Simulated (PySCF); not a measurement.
H₂Cl₂FInS (SMILES S.[F][In]([Cl])[Cl]), singlet, at a GFN2-xTB geometry (such geometries of metal compounds can be far from the true shape) (core potentials on In).

Input for PySCF:
```python
from pyscf import gto, scf, dft

mol = gto.M(
    atom='''
In    0.217213    0.147662   -0.135341
F     0.333267    1.597873    1.273383
Cl    1.896695   -1.410357   -0.018418
Cl   -0.908718    0.778725   -2.032318
S    -1.718069   -0.690344    1.618464
H    -0.815588   -0.409837    2.560080
H    -2.133790    0.576775    1.578268
''',
    basis='def2-sv(p)',
    ecp={'In': 'def2-sv(p)'},
    charge=0,
    spin=0,
    verbose=4,
    max_memory=1800,
)

mf = dft.RKS(mol)
mf.xc = 'camb3lyp'
mf = mf.density_fit(auxbasis='def2-universal-jkfit')
mf.kernel()
```

Question: What does this run give for the HOMO energy, number of basis functions, Mulliken (on the basis functions themselves) charges in atom order, dipole moment, total energy, nuclear repulsion energy?

Answer: 
```json
{
  "HOMO energy": "-10.24 eV",
  "number_of_basis_functions": "98",
  "Mulliken (on the basis functions themselves) charges in atom order": "In1 0.69, F2 -0.46, Cl3 -0.24, Cl4 -0.24, S5 -0.19, H6 0.22, H7 0.22",
  "dipole_moment": "3.83 D",
  "total_energy": "-1609.385932 Ha",
  "nuclear_repulsion_energy": "489.6763 Eh"
}
```
